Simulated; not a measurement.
Values are calculated unless marked as measured or tabulated.
Rh IV, configuration [Kr] 4d6. Code: a radial shooting solver on a logarithmic mesh with Libxc functionals. Model: Dirac Kohn-Sham, RPBE, spin-unpolarised, spherical densities, point nucleus; open shells are shared between the two j in proportion to 2j + 1.

Unscreened Slater integrals over Kohn-Sham orbitals (eV). Large and small components are both included.

integral          value
F0(4d5/2,4d5/2)  17.942
F2(4d5/2,4d5/2)  9.0397
F4(4d5/2,4d5/2)  5.9345
F0(4d5/2,4d3/2)  18.026
F2(4d5/2,4d3/2)  9.0805
G2(4d5/2,4d3/2)  9.0765
G4(4d5/2,4d3/2)  5.9592
F0(4d5/2,4p3/2)  19.949
F2(4d5/2,4p3/2)  9.9216
G1(4d5/2,4p3/2)  12.484
G3(4d5/2,4p3/2)  7.6513
F0(4d5/2,4p1/2)  20.144
G3(4d5/2,4p1/2)  7.5829
F0(4d3/2,4d3/2)  18.110
F2(4d3/2,4d3/2)  9.1232
F0(4d3/2,4p3/2)  20.065
F2(4d3/2,4p3/2)  10.007
G1(4d3/2,4p3/2)  12.618
G3(4d3/2,4p3/2)  7.7361
F0(4d3/2,4p1/2)  20.264
G1(4d3/2,4p1/2)  12.537
F0(4p3/2,4p3/2)  22.806
F2(4p3/2,4p3/2)  11.999
F0(4p3/2,4p1/2)  23.106
G2(4p3/2,4p1/2)  12.126
F0(4p1/2,4p1/2)  23.422

Run time: the run behind this took 0.13 s of wall time on one thread (processor not recorded).
